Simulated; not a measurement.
Consider the isomerisation: `C[Si](N)(O)Br` → `NC[SiH](O)Br`.

Gas-phase electronic energies from the program, PBE0-D4/def2-TZVP geometries. CBS: MP2 limit from def2 TZ/QZ plus the TZ coupled-cluster correction, frozen cores. Functionals use def2-TZVPP. B3LYP here is the variant with VWN-RPA as its local correlation; programs differ in this. For Br outer-core shells are correlated without core-valence functions, which leaves a few kJ/mol of doubt a bond. Scalar relativity is left out up to krypton. Each species was taken in one conformer, which may not be the lowest.

`C[Si](N)(O)Br`:

Cartesian coordinates in Å:
```
C -1.369 0.129 -0.604
Si 0.246 0.127 0.293
N 1.370 -0.836 -0.532
O 0.183 -0.449 1.824
Br 0.866 2.293 0.505
H -1.248 0.495 -1.626
H -2.088 0.778 -0.100
H -1.776 -0.884 -0.641
H 2.254 -1.060 -0.104
H 1.440 -0.799 -1.535
H 0.121 0.205 2.521
```

`NC[SiH](O)Br`:

Z-matrix (Å, degrees):
```
C
Si 1 1.870
N 1 1.462 2 114.5
H 1 1.094 2 109.6 3 123.4
H 1 1.096 2 108.3 3 -121.9
Br 2 2.238 1 108.7 3 -59.9
O 2 1.639 1 106.1 3 57.5
H 2 1.485 1 115.6 3 -178.2
H 3 1.014 1 110.1 2 61.2
H 3 1.013 1 110.1 2 -55.9
H 7 0.958 2 118.7 1 -168.5
```

```tsv
level	ΔE (kJ/mol)
r2SCAN-D4	170.1
B2PLYP	167.6
PBE0	162.1
B3LYP	163.5
HF/def2-TZVPP	170.7
HF/def2-QZVPP	171.5
MP2/def2-QZVPP	174.9
MP2/CBS(def2)	175.8
```

Question: What does CCSD(T)/CBS give? (Estimate.)

Answer: The calculation gave: +169.2 kJ/mol. The listed levels differ from it by 0.9, -1.6, -7.1, -5.7, 1.5, 2.3, 5.7, 6.6 kJ/mol.

Largest T1 diagnostic among the species: 0.009.

From PBE to PBE0 (25 % exact exchange), in def2-TZVPP and without D4, ΔE moves by +6.4 kJ/mol.

CCSD(T)/CBS has its own doubt, a few kJ/mol and more with outer-core shells, so smaller differences from it don't rank the levels.

Wall times of runs on species here (11 atoms): CCSD(T)/def2-TZVPP single point (2 runs), 3.1 to 3.6 s each on one NVIDIA H100 GPU, with 2 threads; MP2/def2-QZVPP single point (2 runs), 3.9 to 4.2 s each on one NVIDIA H100 GPU, with 2 threads; PBE0-D4/def2-TZVPP single point (2 runs), 6.5 to 7 s each on 2 threads; r2SCAN-D4/def2-TZVPP single point (2 runs), 8.5 to 9.5 s each on 2 threads; PBE0-D4/def2-TZVP relaxation (2 runs), 15 to 20 s each on one NVIDIA H100 GPU, with 2 threads. The processor was AMD EPYC 7R13. The hosts and some GPUs were shared, and the program was a development build.
